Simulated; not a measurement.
Born–Oppenheimer molecular dynamics of H12O4Si5 (21 atoms, charge 0, multiplicity 1). It goes on from the last frame of an earlier run, with new velocities.

These are results of an electronic-structure code, RKS revPBE-D4/STO-3G, not measurements.

```
ensemble        : NVT, Langevin thermostat
time step       : 2 fs
steps asked     : 40
set temperature : 3000 K
friction        : 0.01 /fs
seed            : 657227
```

Frames 2 fs apart, positions in Å, forces in eV/Å.

Velocities at 40 fs (Å/ps):

```
Si -8.76 10.20 1.78
O 3.14 9.43 1.61
Si -15.43 -7.16 -3.58
H 12.69 46.62 -6.51
H 7.34 -27.16 51.13
H 7.65 -66.64 31.23
O -0.36 -3.48 8.83
Si -10.75 -11.30 -20.99
H -45.52 2.03 -50.13
H -19.40 -70.21 -19.54
H -25.29 -116.68 -20.63
O 2.43 -2.60 4.32
Si -7.68 -8.96 0.30
H 40.15 -16.29 18.26
H -49.61 27.60 -53.23
H -35.67 24.65 21.13
O 23.35 13.75 10.94
Si -0.08 -10.63 5.23
H 6.17 -19.44 46.30
H -34.97 18.32 13.00
H 5.73 15.26 -120.01
```

```xyz
21
Properties=species:S:1:pos:R:3:forces:R:3 time_fs=40 energy_less_start_eV=3.466 T=2372
Si -0.099 -0.044 0.084 -3.28 3.95 3.27
O -0.097 -0.398 1.745 -0.28 -0.41 0.98
Si -1.213 -0.036 3.069 2.13 0.39 0.61
H -2.161 -1.126 3.212 -0.22 -0.21 0.06
H -0.622 0.331 4.537 -0.50 -0.92 -2.65
H -1.812 1.162 2.618 -1.10 1.04 -0.13
O 1.493 0.007 -0.309 0.43 0.69 -0.81
Si 1.659 -1.596 -0.946 1.86 -1.27 -2.63
H 1.205 -2.512 -2.046 -0.26 0.83 0.27
H 2.972 -1.240 -1.546 0.11 -0.74 0.70
H 1.538 -2.478 0.179 0.60 -0.45 0.70
O -1.162 1.286 -0.338 1.33 -0.41 0.82
Si -2.654 0.972 -1.088 -0.64 4.07 -0.37
H -3.827 0.780 -0.305 -0.47 -0.25 1.13
H -3.049 2.180 -1.963 0.78 -1.02 1.16
H -2.651 -0.023 -1.986 0.23 -3.00 -2.30
O -0.601 -1.326 -0.823 2.03 0.50 -1.57
Si -1.467 -2.551 -0.232 -7.46 -1.20 0.02
H -1.054 -3.776 0.231 1.90 -1.56 1.86
H -2.753 -1.983 0.651 2.68 -0.99 -1.40
H -2.119 -3.198 -1.417 0.15 0.95 0.28
21
Properties=species:S:1:pos:R:3:forces:R:3 time_fs=42 energy_less_start_eV=4.553 T=2276
Si -0.119 -0.017 0.093 -1.67 3.65 3.58
O -0.091 -0.379 1.752 -0.55 -0.41 1.19
Si -1.245 -0.050 3.065 6.83 -0.64 2.24
H -2.139 -1.030 3.224 -2.55 -2.98 0.33
H -0.616 0.265 4.611 -0.82 -0.78 -3.29
H -1.816 1.042 2.670 -2.95 4.79 -1.38
O 1.494 0.000 -0.292 0.69 -0.09 -1.00
Si 1.639 -1.619 -0.987 -0.36 -3.39 -0.75
H 1.096 -2.493 -2.156 0.22 1.36 0.95
H 2.932 -1.394 -1.588 0.91 -0.15 0.50
H 1.478 -2.720 0.146 0.84 1.73 -1.25
O -1.157 1.282 -0.327 0.17 0.08 0.12
Si -2.671 0.957 -1.091 0.37 4.88 -1.35
H -3.744 0.744 -0.229 -1.20 -0.25 1.55
H -3.119 2.207 -2.035 1.09 -1.89 1.97
H -2.723 -0.046 -1.993 0.26 -2.77 -2.01
O -0.555 -1.301 -0.802 0.29 -1.95 -1.17
Si -1.474 -2.574 -0.224 -5.86 -1.96 -1.86
H -1.017 -3.854 0.356 0.64 0.74 0.38
H -2.779 -1.966 0.647 2.67 -1.11 -1.49
H -2.092 -3.150 -1.658 0.99 1.14 2.75
21
Properties=species:S:1:pos:R:3:forces:R:3 time_fs=44 energy_less_start_eV=3.744 T=2750
Si -0.141 0.019 0.108 -0.09 2.33 3.27
O -0.087 -0.358 1.760 -0.85 -0.34 1.59
Si -1.269 -0.065 3.067 4.01 0.69 1.18
H -2.239 -1.043 3.256 -1.22 -1.68 -0.02
H -0.629 0.173 4.568 -0.78 -0.47 -2.99
H -1.917 1.092 2.666 -1.22 1.88 -0.30
O 1.494 -0.009 -0.276 0.84 -0.51 -1.14
Si 1.617 -1.645 -1.027 -1.64 -3.60 -0.11
H 0.999 -2.426 -2.227 0.47 1.31 0.91
H 2.917 -1.566 -1.624 1.13 0.24 0.51
H 1.420 -2.893 0.039 0.94 2.50 -1.46
O -1.155 1.280 -0.314 -1.01 0.79 -0.62
Si -2.689 0.952 -1.098 -0.24 0.84 -2.23
H -3.703 0.690 -0.078 -0.02 0.17 0.10
H -3.108 2.167 -2.038 0.79 -1.54 1.82
H -2.786 -0.204 -2.080 0.43 0.68 0.94
O -0.513 -1.286 -0.787 -0.85 -3.19 -0.59
Si -1.492 -2.604 -0.223 -2.81 -1.85 -2.43
H -0.963 -3.906 0.518 -0.28 2.02 -0.86
H -2.709 -1.999 0.583 1.63 -0.77 -0.93
H -2.024 -3.057 -1.819 0.78 0.51 3.37
21
Properties=species:S:1:pos:R:3:forces:R:3 time_fs=46 energy_less_start_eV=3.516 T=2621
Si -0.164 0.057 0.123 1.48 0.15 2.74
O -0.089 -0.339 1.768 -1.06 -0.23 1.88
Si -1.286 -0.084 3.071 -1.20 0.86 -1.67
H -2.397 -1.123 3.284 1.23 0.63 -0.56
H -0.670 0.049 4.405 0.23 0.05 -0.54
H -2.043 1.195 2.666 0.71 -1.12 0.70
O 1.493 -0.022 -0.258 0.92 -0.63 -1.19
Si 1.593 -1.674 -1.068 -1.23 -2.18 0.74
H 0.955 -2.316 -2.226 0.06 0.60 -0.55
H 2.933 -1.738 -1.623 0.68 0.54 0.65
H 1.390 -2.955 -0.150 0.81 2.11 -0.67
O -1.154 1.277 -0.302 -2.32 1.73 -1.37
Si -2.708 0.951 -1.107 -0.14 -2.66 0.01
H -3.684 0.627 0.084 1.00 0.69 -1.67
H -3.038 2.090 -1.987 0.02 0.00 0.65
H -2.813 -0.341 -2.140 0.46 2.25 2.01
O -0.473 -1.278 -0.776 -1.66 -3.60 0.03
Si -1.515 -2.636 -0.230 1.62 -1.66 -3.83
H -0.927 -3.862 0.666 -0.68 2.04 -1.62
H -2.582 -2.070 0.480 -1.34 0.63 0.83
H -1.942 -2.940 -1.857 0.43 -0.22 3.41
21
Properties=species:S:1:pos:R:3:forces:R:3 time_fs=48 energy_less_start_eV=5.206 T=2204
Si -0.185 0.093 0.140 3.04 -2.09 2.24
O -0.101 -0.324 1.780 -1.19 -0.13 1.87
Si -1.305 -0.106 3.074 -5.66 0.83 -7.84
H -2.478 -1.172 3.300 1.87 1.21 -0.76
H -0.715 -0.083 4.199 3.40 0.43 5.86
H -2.133 1.243 2.697 1.43 -2.04 0.95
O 1.494 -0.037 -0.242 0.86 -0.60 -1.12
Si 1.567 -1.703 -1.108 0.78 1.20 1.49
H 0.935 -2.182 -2.224 -0.83 -0.31 -2.95
H 2.968 -1.887 -1.583 -0.19 0.90 0.66
H 1.385 -2.923 -0.371 0.21 -0.26 1.17
O -1.153 1.277 -0.298 -3.48 2.59 -2.00
Si -2.728 0.949 -1.117 1.01 -5.55 3.19
H -3.640 0.597 0.200 1.07 0.90 -2.52
H -2.952 2.030 -1.907 -0.86 2.62 -1.39
H -2.815 -0.382 -2.125 0.33 2.47 1.96
O -0.433 -1.277 -0.764 -2.32 -3.51 0.56
Si -1.536 -2.666 -0.245 6.46 -1.56 -4.63
H -0.938 -3.739 0.754 -0.60 1.30 -1.86
H -2.501 -2.133 0.398 -5.14 2.69 3.08
H -1.851 -2.834 -1.759 -0.19 -1.10 2.03
21
Properties=species:S:1:pos:R:3:forces:R:3 time_fs=50 energy_less_start_eV=4.511 T=2346
Si -0.199 0.124 0.163 4.03 -3.40 1.57
O -0.111 -0.309 1.794 -1.27 -0.10 1.64
Si -1.331 -0.129 3.068 -3.64 1.20 -4.92
H -2.461 -1.161 3.285 1.32 0.70 -0.66
H -0.617 -0.185 4.192 2.04 0.26 3.42
H -2.159 1.198 2.754 1.35 -1.70 0.83
O 1.503 -0.048 -0.235 0.64 -0.59 -1.02
Si 1.539 -1.733 -1.147 1.78 4.00 -0.16
H 0.883 -2.071 -2.323 -0.30 -0.06 -2.47
H 3.005 -2.010 -1.540 -1.05 1.31 0.50
H 1.389 -2.906 -0.534 -0.63 -3.27 2.70
O -1.159 1.285 -0.306 -3.86 2.78 -2.22
Si -2.750 0.940 -1.121 1.60 -3.25 3.39
H -3.572 0.627 0.228 0.59 0.79 -2.46
H -2.884 2.096 -1.897 -0.80 1.38 -0.74
H -2.825 -0.341 -2.023 0.19 1.69 1.10
O -0.395 -1.278 -0.745 -2.85 -3.26 0.88
Si -1.550 -2.694 -0.269 3.80 2.82 1.77
H -0.988 -3.580 0.783 0.09 -0.23 -1.05
H -2.604 -2.102 0.405 -1.88 0.90 0.72
H -1.770 -2.778 -1.605 -1.15 -1.98 -2.80
21
Properties=species:S:1:pos:R:3:forces:R:3 time_fs=52 energy_less_start_eV=4.558 T=2441
Si -0.205 0.153 0.188 4.49 -3.86 0.73
O -0.116 -0.296 1.810 -1.34 -0.08 1.40
Si -1.359 -0.150 3.060 3.50 0.63 0.45
H -2.376 -1.108 3.230 -0.82 -1.44 -0.23
H -0.430 -0.267 4.321 -1.56 0.52 -1.45
H -2.122 1.053 2.835 -0.04 0.75 0.30
O 1.521 -0.060 -0.232 0.18 -0.63 -0.91
Si 1.509 -1.763 -1.184 0.79 1.95 -0.82
H 0.815 -1.966 -2.497 0.98 0.24 0.08
H 2.997 -2.088 -1.501 -1.19 1.53 0.21
H 1.381 -3.030 -0.593 -0.83 -1.28 1.31
O -1.171 1.299 -0.326 -3.45 2.35 -2.07
Si -2.771 0.926 -1.123 2.80 3.19 2.31
H -3.480 0.695 0.163 -0.70 0.36 -0.87
H -2.834 2.230 -1.946 -0.71 -1.52 0.88
H -2.838 -0.244 -1.886 -0.04 -1.33 -1.11
O -0.366 -1.284 -0.725 -3.25 -3.04 1.00
Si -1.558 -2.716 -0.290 -0.02 6.77 4.76
H -1.049 -3.437 0.782 1.04 -1.88 0.79
H -2.790 -2.034 0.417 1.50 -0.94 -1.31
H -1.734 -2.805 -1.566 -1.34 -2.29 -5.46
21
Properties=species:S:1:pos:R:3:forces:R:3 time_fs=54 energy_less_start_eV=6.494 T=1814
Si -0.203 0.180 0.210 4.52 -3.79 -0.05
O -0.123 -0.285 1.831 -1.25 0.03 0.91
Si -1.382 -0.169 3.054 9.57 -1.22 2.11
H -2.299 -1.096 3.135 -3.31 -4.09 0.05
H -0.320 -0.335 4.392 -2.61 0.61 -2.42
H -2.078 0.914 2.914 -2.74 5.08 -0.24
O 1.544 -0.076 -0.230 -0.41 -0.67 -0.83
Si 1.476 -1.795 -1.219 -0.41 0.12 -0.31
H 0.806 -1.844 -2.655 1.38 0.01 1.61
H 2.930 -2.101 -1.456 -0.35 1.32 -0.09
H 1.344 -3.212 -0.618 -0.77 1.39 -0.17
O -1.187 1.320 -0.352 -2.49 1.59 -1.62
Si -2.785 0.917 -1.124 4.78 7.98 0.35
H -3.401 0.765 0.066 -2.75 -0.17 2.52
H -2.807 2.296 -1.974 -0.82 -2.53 1.31
H -2.839 -0.192 -1.795 -0.25 -4.58 -3.14
O -0.349 -1.294 -0.706 -3.52 -2.81 0.98
Si -1.568 -2.725 -0.302 -1.47 6.50 0.53
H -1.067 -3.389 0.822 0.84 -1.74 0.74
H -2.952 -1.996 0.386 2.53 -1.40 -1.61
H -1.732 -2.915 -1.705 -0.47 -1.64 -0.65
21
Properties=species:S:1:pos:R:3:forces:R:3 time_fs=56 energy_less_start_eV=5.403 T=2057
Si -0.192 0.202 0.226 4.09 -3.45 -0.58
O -0.134 -0.273 1.859 -0.88 0.25 0.02
Si -1.392 -0.188 3.047 5.66 -0.83 2.41
H -2.323 -1.212 3.035 -1.36 -1.83 -0.18
H -0.323 -0.406 4.379 -2.68 0.66 -2.33
H -2.123 0.976 2.970 -1.16 2.26 0.15
O 1.562 -0.098 -0.224 -0.91 -0.62 -0.78
Si 1.444 -1.831 -1.252 -1.53 0.25 0.46
H 0.869 -1.723 -2.730 1.07 -0.35 1.88
H 2.848 -2.069 -1.409 1.13 0.82 -0.29
H 1.287 -3.337 -0.660 -0.62 2.34 -0.77
O -1.207 1.346 -0.379 -1.32 0.67 -0.93
Si -2.788 0.919 -1.122 4.00 3.90 -1.55
H -3.437 0.824 0.074 -2.47 -0.10 2.01
H -2.814 2.272 -1.978 -0.84 -2.33 1.11
H -2.847 -0.318 -1.817 -0.12 -0.78 -0.79
O -0.339 -1.308 -0.688 -3.71 -2.61 0.88
Si -1.582 -2.724 -0.310 -0.93 4.12 -0.65
H -1.036 -3.422 0.898 -0.19 -0.44 -1.04
H -3.040 -2.026 0.295 2.74 -1.34 -1.33
H -1.741 -3.090 -1.841 0.02 -0.58 2.28
21
Properties=species:S:1:pos:R:3:forces:R:3 time_fs=58 energy_less_start_eV=4.350 T=2543
Si -0.176 0.220 0.244 3.52 -3.11 -1.19
O -0.143 -0.261 1.883 -0.47 0.43 -0.56
Si -1.395 -0.208 3.043 0.15 0.07 2.05
H -2.399 -1.361 2.947 0.84 0.96 -0.07
H -0.453 -0.464 4.322 -1.95 0.60 -1.67
H -2.207 1.124 3.042 0.97 -1.47 0.15
O 1.573 -0.124 -0.214 -1.32 -0.44 -0.68
Si 1.409 -1.871 -1.287 -1.42 1.08 1.41
H 0.960 -1.612 -2.722 0.45 -0.58 1.07
H 2.810 -2.028 -1.366 1.63 0.41 -0.22
H 1.205 -3.370 -0.749 -0.40 2.14 -0.86
O -1.229 1.373 -0.407 -0.19 -0.17 -0.17
Si -2.781 0.925 -1.124 1.05 -0.28 0.96
H -3.594 0.882 0.169 -0.07 0.02 -1.46
H -2.839 2.183 -1.953 -0.83 -1.06 0.22
H -2.869 -0.466 -1.858 0.07 1.98 0.73
O -0.335 -1.326 -0.665 -3.69 -2.25 0.75
Si -1.596 -2.723 -0.317 0.02 1.83 -1.15
H -1.014 -3.463 0.934 -0.73 0.28 -1.77
H -3.014 -2.131 0.142 2.08 -0.79 -0.66
H -1.765 -3.290 -1.888 0.30 0.36 3.11
```

Of the whole run (80 fs, mean temperature of the second half 2255 K): The mean temperature of the second half is 25 % below the set value. A step of 2 fs is long for free X–H stretches (periods near 10 fs) and can bias their spread and the temperature. A run of 0.08 ps of so small a system gives no equilibrium averages. Limits of this set-up: minimal basis.

Time of the run: 6.8 min on 1 thread of Arm Neoverse V2, on a shared host, peak memory 0.16 GiB.
